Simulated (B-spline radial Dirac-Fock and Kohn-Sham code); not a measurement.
**Widths and yields of inner-shell holes in Bh**

System: the Bh atom, [Rn] 5f14 6d5 7s2 (predicted ground configuration).

Method: one-electron (LDA, Dirac) transition rates at Dirac-Fock energies. Computed with a B-spline atomic structure program.

Partial widths are in eV. Coster-Kronig decay leaves a hole in the same principal shell; its rates are the weakest part of the model, often 1.5 to 2.5 times too large and more for N holes. Holes without an open Auger channel, or with an unreliable SCF state, are not listed.

```
hole  radiative  Auger  Coster-Kronig  total  fluorescence yield  lifetime (fs)
   K        165   2.90              0    168               0.983        0.00393
  L1       5.52   2.49           12.5   20.5               0.270         0.0322
  L2       9.01   3.19           2.47   14.7               0.614         0.0449
  L3       7.22   5.51              0   12.7               0.567         0.0517
  M1      0.315   2.04           19.2   21.6              0.0146         0.0305
  M2      0.309   2.11           15.0   17.4              0.0178         0.0378
  M3      0.348   3.43           10.2   14.0              0.0249         0.0470
  M4      0.496   4.76          0.624   5.88              0.0844          0.112
  M5      0.447   5.17              0   5.61              0.0796          0.117
  N1     0.0255  0.785           13.6   14.4             0.00177         0.0457
  N2     0.0288  0.831           14.5   15.4             0.00188         0.0428
  N3     0.0181   1.00           9.99   11.0             0.00164         0.0598
  N4     0.0134   1.19           5.07   6.27             0.00213          0.105
  N5     0.0106   1.35           5.54   6.89                   ?              ?
  N6   0.000485   1.26        0.00546   1.27            0.000382          0.519
  N7   0.000417   1.33              0   1.33            0.000313          0.494
```

Question: What are the fluorescence yield and the lifetime of the N5 hole?

Answer: The yield is the radiative width over the total, 0.00153, and the lifetime is ħ/Γ = 0.0955 fs.
